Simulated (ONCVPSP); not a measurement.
H (Z = 1) ONCV: all-electron and pseudo phase curves

ONCVPSP 4.0.1 input, shortened (lines: element, Z, core and valence counts, functional; n l f; lmax; l rc ep ncon nbas qcut; lloc lpopt rc5 dvloc0; l nproj debl; icmod fcfact rcfact), BLYP, scalar-relativistic:

```
  H 1.00    0    1  -106131      upf
    1    0    1.00
    1
    0    0.85    0.00    3    8    7.80
    1    0.85    0.28    4    7    8.20
    4    5    0.75    0.00
    0    2    3.10
    1    2    1.90
    0    0.00    0.00
```

The phase is arctan(r·R′/R) of the radial function R(r), unwrapped; energies in Ha, scanned from -2 to 5 Ha. A pole is an energy at which the radial function vanishes at the test radius. The pseudo phase is shifted by a multiple of π to meet the all-electron one at the reference energy, and phase errors are pseudo minus all-electron; the curves can meet again beyond the range given. Levels narrower than the energy grid can be missing from the lists of poles.

**Question.** For each channel, where are the poles, and over which energies does the pseudopotential scatter like the atom?

**Answer.**

```csv
channel,radius (bohr),reference energy (Ha),"poles, all-electron","poles, pseudo",unbroken range about the reference energy with phases within 0.05 rad,phase error 1 Ha above the reference energy (rad)
s,0.86,-0.24,3.88,3.89,the whole range,-0.000
p,0.86,0.28,none,none,the whole range,-0.000
```

Phases in the p channel:

| E (Ha) | all-electron | pseudo |
| --- | --- | --- |
| -1.98 | 0.893 | 0.893 |
| -1.80 | 0.872 | 0.872 |
| -1.62 | 0.850 | 0.850 |
| -1.44 | 0.826 | 0.826 |
| -1.26 | 0.800 | 0.800 |
| -1.08 | 0.773 | 0.773 |
| -0.90 | 0.743 | 0.743 |
| -0.72 | 0.712 | 0.712 |
| -0.54 | 0.678 | 0.678 |
| -0.36 | 0.641 | 0.641 |
| -0.18 | 0.602 | 0.602 |
| 0.00 | 0.559 | 0.559 |
| 0.18 | 0.513 | 0.513 |
| 0.36 | 0.464 | 0.464 |
| 0.54 | 0.411 | 0.411 |
| 0.72 | 0.354 | 0.354 |
| 0.90 | 0.294 | 0.294 |
| 1.08 | 0.230 | 0.230 |
| 1.26 | 0.162 | 0.162 |
| 1.44 | 0.092 | 0.092 |
| 1.62 | 0.019 | 0.019 |
| 1.80 | -0.057 | -0.057 |
| 1.98 | -0.133 | -0.133 |
| 2.16 | -0.209 | -0.209 |
| 2.34 | -0.286 | -0.286 |
| 2.52 | -0.360 | -0.360 |
| 2.70 | -0.433 | -0.433 |
| 2.88 | -0.503 | -0.503 |
| 3.06 | -0.570 | -0.570 |
| 3.24 | -0.633 | -0.633 |
| 3.42 | -0.693 | -0.693 |
| 3.60 | -0.749 | -0.749 |
| 3.78 | -0.801 | -0.801 |
| 3.96 | -0.850 | -0.850 |
| 4.14 | -0.895 | -0.895 |
| 4.32 | -0.937 | -0.937 |
| 4.50 | -0.976 | -0.976 |
| 4.68 | -1.013 | -1.013 |
| 4.86 | -1.046 | -1.046 |

Run time: the ONCVPSP run behind this took 1.7 s of wall time on one thread (processor not recorded).
